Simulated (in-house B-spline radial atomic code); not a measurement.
**Ionising Rn⁷⁺ with different functionals**

Computed with a radial B-spline atomic code at the basis-set limit: four-component Dirac-Coulomb Hamiltonian, Fermi nucleus of rms radius 5.6915 fm, spin-restricted, spherical fractional occupations for the functionals, and exact exchange of hybrids averaged over the configuration. The ionisation energy is the difference of two self-consistent energies, [Xe] 4f14 5d10 6s1 → [Xe] 4f14 5d10, without Breit or QED terms; ε is the level of the shell that loses the electron (mean over j).

```json
{"method": "BHandHLYP", "rung": "global hybrid", "ΔSCF (eV)": "?", "-ε(6s) (eV)": "?"}
{"method": "B97-1", "rung": "global hybrid", "ΔSCF (eV)": "104.60", "-ε(6s) (eV)": "99.36"}
{"method": "PBE0", "rung": "global hybrid", "ΔSCF (eV)": "104.59", "-ε(6s) (eV)": "99.62"}
{"method": "wB97X", "rung": "range-separated hybrid", "ΔSCF (eV)": "?", "-ε(6s) (eV)": "?"}
```

(1) What does BHandHLYP give?

(2) What does wB97X give?

(3) Among the functionals, which spreads more, the ΔSCF values or the orbital energies?

(4) How do they compare with the NIST value?

Results:

(1) ΔSCF 104.46 eV, and -ε(6s) = 101.15 eV.

(2) ΔSCF 103.87 eV, and -ε(6s) = 101.89 eV.

(3) The orbital energies: ΔSCF values span about 0.73 eV and the orbital energies 2.53 eV.

(4) NIST lists 102 eV ± 2.1 (tabulated theory, ground level to ground level). Errors run from +1.87 to +2.60 eV; all lie within about twice that uncertainty, so the table can't rank the methods.

Run times: 4 timed runs behind this needed 2.8 to 10 s of wall time each, on one thread (processor not recorded).
